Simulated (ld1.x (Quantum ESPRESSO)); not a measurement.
Building the ultrasoft potential for Bi (Z = 83) (Wu–Cohen, scalar-relativistic).

bismuth, ultrasoft, made with ld1.x (Quantum ESPRESSO) 7.5 (Wu–Cohen, scalar-relativistic). Core [Xe] 4f14 5d10, reference 6s2 6p2 (charge +1). Waves: 6s (bound): rcut 1.65, rcutus 2.10 bohr; 6s channel at -1.3 Ry: rcut 1.65, rcutus 2.10 bohr; 6p (bound): rcut 2.50, rcutus 2.70 bohr; 6p channel at -0.5 Ry: rcut 2.50, rcutus 2.70 bohr. Local part: all-electron potential smoothed inside 1.70 bohr (lloc = -1). Core correction: a·sin(br)/r model core inside 1.95 bohr. Augmentation charge: PSQ, radius 1.50 bohr.

Problem. Is a potential produced?

Solution. No. ld1.x (Quantum ESPRESSO) 7.5 stopped with "chargeps: negative rho": the spherical valence density built from the smooth waves and the augmentation charge turned negative at some radius.

The run behind this lasted 1.3 s of wall time on one thread (processor not recorded).
